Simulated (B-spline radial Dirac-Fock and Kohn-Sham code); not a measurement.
# Subshell cross sections of Fm⁵⁺, photon energy 460 eV

System: the Fm⁵⁺ ion, [Rn] 5f9.

Calculated with a radial atomic solver, using Dirac-Hartree-Slater photoionisation with all multipoles and Dirac-Fock thresholds. The asymmetry parameter β is from the dipole term alone. Kinetic energies are from the vacuum level. Open shells are spread statistically over j, without multiplet splitting.

The last column is dσ/dΩ = σ/(4π) · [1 − (β/2) P₂(cos θ)] at θ = 0° from the beam of unpolarised light.

| subshell | electrons | binding (eV) | kinetic (eV) | σ (kb) | β | dσ/dΩ (kb/sr) |
| --- | --- | --- | --- | --- | --- | --- |
| 5p1/2 | 2 | 450.7 | 9.31 | 61.3 | 1.27 | 1.77 |
| 5p3/2 | 4 | 354.7 | 105.3 | 177 | -0.44 | 17.2 |
| 5d3/2 | 4 | 229.0 | 231.0 | 91.9 | -0.86 | 10.5 |
| 5d5/2 | 6 | 214.5 | 245.5 | 169 | -0.37 | 15.9 |
| 5f5/2 | 3.86 | 77.21 | 382.8 | 146 | 0.12 | 10.9 |
| 5f7/2 | 5.14 | 74.90 | 385.1 | 201 | 0.21 | 14.3 |
| 6s | 2 | 132.7 | 327.3 | 14.5 | 0.68 | 0.759 |
| 6p1/2 | 2 | 103.4 | 356.6 | 10.5 | 0.00 | 0.831 |
| 6p3/2 | 4 | 84.59 | 375.4 | 40.1 | 0.23 | 2.82 |

Branching ratios of the spin-orbit partners (statistical value in brackets): 5p 2.89 (2.00), 5d 1.84 (1.50), 5f 1.38 (1.33), 6p 3.83 (2.00).

Run: 13 s of CPU time on 1 thread of AMD EPYC 7571 (shared host), peak memory 0.45 GiB.
